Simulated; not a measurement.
`C[O][InH][CH3]` + CH₃OH → `C[O][InH][O]C` + CH₄ at 400 K and 1 bar (ligand exchange at the In–C bond).

Program: an electronic-structure code. Geometries: PBE0-D4/def2-TZVP. ΔE: electronic, gas phase. CBS: MP2 limit from def2 TZ/QZ plus the TZ coupled-cluster correction, frozen cores. This one scheme is used for every species. Elements past krypton have def2 core potentials. For In outer-core shells are correlated without core-valence functions, which leaves a few kJ/mol of doubt a bond. Each species was taken in one conformer, which may not be the lowest.

| species | CCSD(T)/CBS energy (Eh) | H − E (kJ/mol) | S (J/(mol·K)) |
| --- | --- | --- | --- |
| `C[O][InH][CH3]` | -345.29152 | 251.2 | 406.6 |
| CH₃OH | -115.61712 | 151.2 | 252.6 |
| `C[O][InH][O]C` | -420.46517 | 270.6 | 448.6 |
| CH₄ | -40.46206 | 131.3 | 197.2 |

H − E and S are ideal-gas, rigid-rotor, harmonic terms from PBE0-D4/def2-TZVP, for one conformer and one mirror image of each species. 1 Eh = 2625.50 kJ/mol, R = 8.31446 J/(mol·K).

By hand: ΔE, ΔH, ΔS and ΔG.

ΔE = (-420.46517) + (-40.46206) − (-345.29152) − (-115.61712) = -0.01859 Eh = -48.8 kJ/mol. Δ(H − E) = 270.6 + 131.3 − 251.2 − 151.2 = -0.5, so ΔH = -49.3 kJ/mol. ΔS = 448.6 + 197.2 − 406.6 − 252.6 = -13.4 J/(mol·K). ΔG = -49.3 − 400 × (-13.4)/1000 = -43.9 kJ/mol.

By hand: the equilibrium constant, and the temperature at which ΔG would vanish if ΔH and ΔS stayed fixed.

log₁₀ K = −ΔG/(RT ln 10) = 5.7. ΔG = 0 at ΔH/ΔS = 3679 K, far beyond where these terms or the molecules hold.

The number of gas molecules stays the same, so ΔS is small and ΔH decides. A doubt of 5 kJ/mol in ΔE shifts log₁₀ K by 0.7 here. Other conformers and mirror images would add mixing entropy, several J/(mol·K) or more a flexible species. Modes under 60 cm⁻¹, often nearly free rotors, make the harmonic entropy too high. These are equilibria of isolated gas molecules and say nothing of rates. Largest T1 diagnostic: 0.017 (customary marks: 0.02 for closed shells, 0.045 for open ones).

Wall-clock times of runs on species here (5 to 12 atoms): PBE0-D4/def2-TZVP relaxation (4 runs), 0.85 s to 2.6 min each; PBE0-D4/def2-TZVP vibrational analysis (4 runs), 1.7 s to 3.9 min each. They ran on 2 to 4 threads of Arm Neoverse V1 or Arm Neoverse V2 (where recorded). Some hosts were shared, and the program was a development build.
